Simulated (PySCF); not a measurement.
# A ladder of Hamiltonians for Lv¹¹⁴⁺ (livermorium, charge +114)

Occupied: 1s1/2. Hartree-Fock calculated with PySCF 2.14 in an even-tempered Gaussian basis (17 s from 49 bohr⁻², ratio 2.3; 16 p from 58 bohr⁻², ratio 2.3), Gaussian nucleus throughout. NR is non-relativistic, sf-X2C the spin-free one-electron X2C Hamiltonian, X2C adds the bare one-electron spin-orbit term, X2C-SNSO screens it by Boettger's factors, DC is four-component Dirac-Coulomb, and the Gaunt and Breit terms are added at first order (total energies over the DC spinors, levels after relaxing the spinors in that mean field). QED terms are absent. Levels marked empty are virtual spinors of this ion.

| Hamiltonian | E (hartree) |
| --- | --- |
| NR | -13380.4694 |
| sf-X2C | -17232.8415 |
| X2C | -17232.8415 |
| X2C-SNSO | -17232.8415 |
| DC | -17252.0924 |
| DC+Gaunt | -17223.9652 |
| DC+Breit | -17223.9652 |

```tsv
level (eV)	NR	sf-X2C	X2C	X2C-SNSO	DC	DC+Gaunt	DC+Breit
1s1/2	-181067.4	-232727.7	-232727.7	-232727.7	-233247.9	-232486.8	-232486.8
2s1/2 (empty)	-44515.1	-60971.8	-60971.8	-60971.8	-61059.0	-60959.2	-60972.2
2p1/2 (empty)	-44300.2	-49361.5	-61013.4	-60841.4	-60869.2	-60666.2	-60685.4
2p3/2 (empty)	-44300.2	-49361.5	-46325.2	-46347.8	-46373.7	-46305.5	-46325.2
3s1/2 (empty)	-19728.7	-25249.2	-25249.2	-25249.2	-25273.5	-25247.3	-25250.9
```

Problem. How large are the two-electron picture-change error of X2C and the Breit correction in the total energy?

Solution. X2C-1e lies 19.2509 hartree above Dirac-Coulomb; Gaunt adds 28.1272 and the full Breit term 28.1272 hartree.

```
interval (eV)    X2C  X2C-SNSO     DC  DC+Gaunt  DC+Breit
2p3/2 − 2p1/2  14690     14490  14500     14360     14360
```

Weight of the small component: 1s1/2 0.227, 2s1/2 0.0593, 2p1/2 0.0600, 2p3/2 0.0455, 3s1/2 0.0246.

The whole ladder took 80 s of wall time on 1 thread of Neoverse-V1 (shared host), launched as `OMP_NUM_THREADS=1 python relrun3.py TASK.json OUT` (a driver that calls PySCF for each Hamiltonian).
